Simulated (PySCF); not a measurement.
**Distorted geometries of [Pt(SH)(C2H4)]−**

[Pt(SH)(C2H4)]− (singlet). PySCF 2.14.0, RKS B3LYP, Pt def2-SVP with ECP60, S def2-SVP, H def2-SVP, C def2-SVP; non-relativistic Hamiltonian with scalar-relativistic core potentials where named; density fitting; no spin-orbit coupling. Relaxed geometry:

```xyz
9

Pt    0.0000    0.0138   -0.0617
S     0.0000   -0.0304    2.2611
H     0.0000    1.3056    2.5242
C     0.7130   -0.0049   -2.0334
C    -0.7130   -0.0049   -2.0334
H     1.2640   -0.9246   -2.2772
H     1.2620    0.9120   -2.2918
H    -1.2640   -0.9246   -2.2772
H    -1.2620    0.9120   -2.2918
```

Question: Order these distorted geometries by energy above the relaxed one, lowest first.
A.
```xyz
9

Pt   -0.0198   -0.0746   -0.0971
S     0.0336    0.1074    2.1554
H    -0.0069    1.3111    2.5701
C     0.7320    0.0182   -2.0972
C    -0.7310    0.0763   -2.0878
H     1.2087   -0.9719   -2.1469
H     1.2342    0.6033   -2.2389
H    -1.2321   -0.9206   -2.2846
H    -1.2188    1.1046   -2.2542
```
B.
```xyz
9

Pt    0.0103    0.1406    0.0539
S     0.1758    0.0742    1.9511
H     0.0118    1.2417    2.6718
C     0.6764   -0.0473   -2.2109
C    -0.6924   -0.0354   -2.0683
H     1.4203   -1.1529   -2.3098
H     1.2597    1.0497   -2.2200
H    -1.3169   -0.7943   -2.1765
H    -1.5451    0.7776   -2.1723
```
C.
```xyz
9

Pt    0.0013    0.0777    0.0538
S    -0.0743    0.0242    2.1408
H     0.0849    1.2480    2.4780
C     0.6269   -0.0113   -2.0194
C    -0.6525    0.0620   -2.0190
H     1.3082   -1.0111   -2.3006
H     1.2420    0.9158   -2.2384
H    -1.3178   -0.9785   -2.2694
H    -1.2186    0.9273   -2.3070
```

Answer: C (1.63 eV), B (3.71 eV), A (3.83 eV).

Question: Which forces (eV/Å) act in the one that lies 3.71 eV up?

Answer: 
```
Pt   -0.29   0.50 -11.92
S     0.71  -1.06  11.30
H     0.03   0.36  -0.24
C     4.08   0.65   0.97
C    -1.14   4.19   0.78
H    -2.50   3.62   0.14
H    -1.23  -3.20  -0.40
H    -2.19  -4.90  -0.56
H     2.53  -0.16  -0.08
```
Forces carry noise of the integration grid, about 0.01 to 0.03 eV/Å.

Run times: 4 timed runs behind this (inputs of 9 atoms) needed 3.2 to 17 s of wall time each, on 2 threads of Arm Neoverse V2. The hosts were shared with other jobs, which can slow a run.
